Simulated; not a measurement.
The numbers below are computed, except where a source is named.
Question: Coulomb parameter of the 5d shell of the rhenium ion Re3+ in the model configuration [Xe] 4f14 5d3 6s1, as a second difference U = [E(n + 0.5) + E(n - 0.5) - 2 E(n)] / (0.5)^2 with all orbitals relaxed. "Bare": the charge of the atom changes with n. "Screened": the 6s shell takes up the change at fixed total charge, which measures U(5d,5d) + U(6s,6s) - 2 U(5d,6s). Code: a radial shooting solver on a logarithmic mesh with Libxc functionals. Model: Dirac Kohn-Sham, PBE, spin-unpolarised, spherical densities, finite nucleus; open shells are shared between the two j in proportion to 2j + 1; Fermi nuclear charge, rms radius 5.3698 fm. Estimate both.

Answer: U(bare) = 12.507 eV, U(screened by 6s) = 1.076 eV.

Time and hardware: 5 timed runs behind this needed 0.18 to 0.19 s of wall time each (median 0.19 s), on one thread (processor not recorded).
